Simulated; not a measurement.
The input for diboron tetrachloride in its lowest triplet, an excited state (the ground state is a closed-shell singlet):
Input:
```yaml
crystal:
  periodic: [false, false, false]
  atoms:
    - {symbol: Cl, position_ang: [-1.55835668, -1.67573682, -0.10914880]}
    - {symbol: B, position_ang: [-0.80047877, -0.08855255, -0.06476280]}
    - {symbol: Cl, position_ang: [-1.84865233, 1.35927620, -0.14809010]}
    - {symbol: B, position_ang: [0.76504200, 0.07911522, 0.06616925]}
    - {symbol: Cl, position_ang: [1.84252405, -1.34969917, 0.16659562]}
    - {symbol: Cl, position_ang: [1.52555647, 1.65479420, 0.09788004]}
basis:
  gaussian:
    orbitals: 6-31G
hamiltonian:
  xc: pbe
magnetization: {spin_polarized: true, initial_magnetization: 2}
relax: {}
```

Question: What is the computed Mulliken (on the basis functions themselves) charges in atom order (unnamed code with PBE/6-31G)?

Answer: Cl1 0.06, B2 -0.12, Cl3 0.06, B4 -0.12, Cl5 0.06, Cl6 0.06

Question: What is the computed number of basis functions (PBE/6-31G)?

Answer: 70

Question: Give the total energy at the end of the optimisation at the level PBE/6-31G.

Answer: -1889.5623 Eh

Question: Estimate the <S^2> that PBE/6-31G returns for this input.

Answer: 2.003

Question: What is the computed dipole moment (PBE/6-31G)?

Answer: 0.00 D
